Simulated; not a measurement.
Values are calculated unless marked as measured or tabulated.
Task: All-electron atom: Hs2+ in [Rn] 5f14 6d5 7s1. Code: a radial shooting solver on a logarithmic mesh with Libxc functionals. Model: Dirac Kohn-Sham, PBEsol, spin-unpolarised, spherical densities, finite nucleus; open shells are shared between the two j in proportion to 2j + 1; Fermi nuclear charge, rms radius 5.97 fm (estimated from 0.836 A^(1/3) + 0.57 fm). Some entries of the table are withheld. Estimate them.

orbital,occ.,eigenvalue (Ry),<r> (bohr),<1/r> (bohr^-1)
1s1/2,2,-12747.58,0.01052,169.8
2s1/2,2,-2545.366,(1),44.89
2p1/2,2,-2475.854,0.03387,45.28
2p3/2,4,-1827.057,0.04655,27.52
3s1/2,2,-675.4273,0.1139,15.88
3p1/2,2,-641.7832,0.1056,15.89
3p3/2,4,-486.2589,0.1282,11.16
3d3/2,4,-433.3767,(2),11.06
3d5/2,6,-405.5790,(3),10.30
4s1/2,2,-189.3873,0.2447,6.782
4p1/2,2,-173.1452,0.2405,6.698
4p3/2,4,-129.4999,0.2823,5.084
4d3/2,4,(4),0.2742,4.917
4d5/2,6,(5),0.2856,4.646
4f5/2,6,-63.32444,0.2655,4.427
4f7/2,8,-61.20512,0.2709,4.326
5s1/2,2,-47.96676,0.4881,3.120
5p1/2,2,-40.87386,0.4979,3.015
5p3/2,4,-28.75452,0.5824,2.388
5d3/2,4,-18.40160,0.6225,2.178
5d5/2,6,-16.65276,0.6491,2.066
6s1/2,2,(6),1.028,1.347
6p1/2,2,(7),1.111,1.231
5f5/2,6,-4.71758,0.7928,1.650
6p3/2,4,(8),1.355,0.9626
5f7/2,8,-4.38701,0.8134,1.605
6d3/2,2,-1.79883,1.824,0.7025
7s1/2,1,-1.75244,2.493,0.5119
6d5/2,3,-1.63130,1.941,0.6565
7p1/2,0,(9),2.922,0.4325
7p3/2,0,(10),3.529,0.3537

Result: 
(1) 2s1/2 <r> (bohr): 0.04320
(2) 3d3/2 <r> (bohr): 0.1095
(3) 3d5/2 <r> (bohr): 0.1158
(4) 4d3/2 eigenvalue (Ry): -104.0855
(5) 4d5/2 eigenvalue (Ry): -96.76611
(6) 6s1/2 eigenvalue (Ry): -9.05378
(7) 6p1/2 eigenvalue (Ry): -6.66517
(8) 6p3/2 eigenvalue (Ry): -4.40816
(9) 7p1/2 eigenvalue (Ry): -1.24105
(10) 7p3/2 eigenvalue (Ry): -0.96855

The calculation behind this took 0.21 s on one thread (processor not recorded).
